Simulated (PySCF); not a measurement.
# Spin states of SiAt

Unrestricted PBE0; PySCF, scalar-relativistic core potentials, basis sets Si def2-TZVPP, At def2-TZVPP with ECP60. Outer shells of the fragments: Si 3s2 3p2; At 5d10 6s2 6p5.

Followed along the bond (rough minima from three points):

```json
{"2Ms+1": "2", "unpaired": "π ↑", "⟨S²⟩ at the start": "0.76", "R at minimum (Å)": "2.54", "Te (eV)": "0.00"}
{"2Ms+1": "4", "unpaired": "σ ↑, π ↑↑", "⟨S²⟩ at the start": "3.75", "R at minimum (Å)": "2.58", "Te (eV)": "2.31"}
```

Solutions found at the starting distance of 2.540 Å, counted from the lowest of them; the search is not exhaustive and high or unbound solutions are not listed, so other states can lie among these:

```csv
2Ms+1,unpaired,term,E (eV),⟨S²⟩,⟨Lz²⟩,μ (D)
2,π ↑,²Π,0.00,0.76,1.02,-0.33
4,"σ ↑, π ↑↑",⁴Σ⁻,2.31,3.75,0.00,0.58
2,σ ↑,²Σ⁺,2.55,0.76,0.00,-1.22
2,"σ ↑, π ↑↓",mixed,3.00,1.77,2.03,1.11
2,"σ ↓, π ↑↑",mixed,3.07,1.78,0.00,1.38
4,π ↑↑↑,⁴Π,3.10,3.76,1.01,3.88
2,π ↑↑↓,mixed,3.36,1.77,3.05,3.88
2,σ ↑,mixed,3.92,0.77,2.01,1.36
4,"σ ↑↑, π ↑",⁴Π,4.57,3.76,1.01,-0.30
4,"σ ↑, π ↑↑",mixed,5.10,3.76,2.02,2.29
4,"σ ↑, π ↑↑",mixed,5.31,3.76,2.02,2.18
2,π ↑,²Π,7.84,0.81,1.01,2.73
```

A term symbol is given only where ⟨S²⟩ and ⟨Lz²⟩ are close to those of a pure state; real π, δ and φ orbitals otherwise mix terms. A positive dipole means Si(−)At(+).

Spin–orbit coupling is left out, which matters for elements this heavy, above all for dissociation energies. Counting both spins, an empty level lies below a filled one in some of these solutions, because spin and occupation are held.

Cost: the PySCF run behind this (2 atoms in its input) took 37 s on one thread of Arm Neoverse V1. The host was shared with other jobs, which can slow a run.
